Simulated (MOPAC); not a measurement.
MOPAC input (PM7):

```
PM7 FORCE THERMO(298,298) PRECISE LET CHARGE=-1 GEO-OK AUX(PRECISION=9) THREADS=1
HBr2

Br    0.00000000 1    0.00000000 1   -1.72922202 1
H    -0.00000000 1   -0.00000000 1   -0.00000000 1
Br    0.00000000 1    0.00000000 1    1.72922202 1
```

From the output:

```
    Br    3   1.054367   0.221728   1.239212

          HEAT OF FORMATION =     -80.579464 KCALS/MOLE

          ZERO POINT ENERGY       2.990 KCAL/MOL

           NORMAL COORDINATE ANALYSIS (Total motion = 1 Angstrom)

   Root No.       1         2         3         4

                 1 Sig     1 Piu     1 Piu     1 Siu

                 220.6     539.2     539.2     792.9

           1    0.5000   -0.0000   -0.0000   -0.0062
           2   -0.0000   -0.0062    0.0000    0.0000
           3   -0.0000   -0.0000   -0.0062   -0.0000
           4   -0.0000    0.0000    0.0000    0.9875
           5    0.0000    0.9875   -0.0010   -0.0000
           6    0.0000    0.0010    0.9875   -0.0000
           7   -0.5000   -0.0000   -0.0000   -0.0062
           8   -0.0000   -0.0062    0.0000    0.0000
           9    0.0000   -0.0000   -0.0062    0.0000

           MASS-WEIGHTED COORDINATE ANALYSIS (NORMAL COORDINATES)

   Root No.       1         2         3         4

                 1 Sig     1 Piu     1 Piu     1 Siu

                 220.6     539.2     539.2     792.9

           1    0.7071   -0.0000   -0.0000   -0.0560
           2   -0.0000   -0.0560    0.0001    0.0000
           3   -0.0000   -0.0001   -0.0560   -0.0000
           4   -0.0000    0.0000    0.0000    0.9969
           5    0.0000    0.9969   -0.0010   -0.0000
           6    0.0000    0.0010    0.9969   -0.0000
           7   -0.7071   -0.0000   -0.0000   -0.0560
           8   -0.0000   -0.0560    0.0001    0.0000
           9    0.0000   -0.0001   -0.0560    0.0000

          DESCRIPTION OF VIBRATIONS

 VIBRATION          1    1Sig        ATOM PAIR     ENERGY CONTRIBUTION    RADIAL
 FREQUENCY           220.59         Br1 -- H 2         +50.0% ( 52.0%)    100.0%
 TRANSITION DIPOLE   0.0000         H 2 -- Br3         +50.0% ( 52.0%)    100.0%
 TRAVEL (Ang.)       0.0875
 REDUCED MASS       39.9520
 EFFECTIVE MASS     79.9040
 FORCE CONSTANT      1.1454

 VIBRATION          3    1Piu        ATOM PAIR     ENERGY CONTRIBUTION    RADIAL
 FREQUENCY           539.18         Br1 -- H 2         +50.0% ( 99.7%)      0.0%
 TRANSITION DIPOLE   0.8299         H 2 -- Br3         +50.0% ( 99.7%)      0.0%
 TRAVEL (Ang.)       0.3542
 REDUCED MASS        0.9969
 EFFECTIVE MASS      1.1102
 FORCE CONSTANT      0.1707

 VIBRATION          4    1Siu        ATOM PAIR     ENERGY CONTRIBUTION    RADIAL
 FREQUENCY           792.86         H 2 -- Br3         +50.0% ( 99.7%)    100.0%
 TRANSITION DIPOLE   7.9732         Br1 -- H 2         +50.0% ( 99.7%)    100.0%
 TRAVEL (Ang.)       0.2921
 REDUCED MASS        0.9969
 EFFECTIVE MASS      1.1102
 FORCE CONSTANT      0.3692

      SYMMETRY NUMBER FOR POINT-GROUP D*h =  2

          SYSTEM IS A GROUND STATE

 HBr2

          MOLECULE IS LINEAR

          THERE ARE  4 GENUINE VIBRATIONS IN THIS SYSTEM
          THIS THERMODYNAMICS CALCULATION IS LIMITED TO
          MOLECULES WHICH HAVE NO INTERNAL ROTATIONS

                    CALCULATED THERMODYNAMIC PROPERTIES
                                          *
   TEMP. (K)   PARTITION FUNCTION   H.O.F.    ENTHALPY  HEAT CAPACITY ENTROPY
                                   KCAL/MOL   CAL/MOLE    CAL/K/MOL  CAL/K/MOL

 298.00  VIB.     0.1819D+01                   628.7104     4.7971     3.2992
         ROT.     0.2936D+04                   592.1869     1.9872    17.8544
         INT.     0.5341D+04                  1220.8973     6.7843    21.1535
         TRA.     0.1972D+28                  1480.4672     4.9680    41.1319
         TOT.                      -80.579    2701.3645    11.7523    62.2855

   *: NOTE: HEATS OF FORMATION ARE RELATIVE TO THE
            ELEMENTS IN THEIR STANDARD STATE AT 298K
              (=  Standard Enthalpy of Formation).

            Hvib:  Zero-point energy is not included.
                   frequencies of less than zero cm-1 are not included.
            Hrot = (3/2)RT
            Htra = (3/2)RT + pV = (5/2)RT

            Heat capacity is Cp, not Cv

          For more information, see: HTTP://OpenMOPAC.net/Manual/thermochemistry.html

           FORCE CONSTANT IN CARTESIAN COORDINATES (Millidynes/A)

    ATOM   CHEMICAL       X               Y               Z
   NUMBER   SYMBOL  FORCE CONSTANT  FORCE CONSTANT  FORCE CONSTANT

      1      Br        1.238105        0.042925        0.042925
      2       H        0.370962        0.171554        0.171554
      3      Br        1.238105        0.042925        0.042925

 **********************
 *                    *
 * JOB ENDED NORMALLY *
 *                    *
 **********************

 == MOPAC DONE ==
```

The dipole moment of an ion depends on the origin.
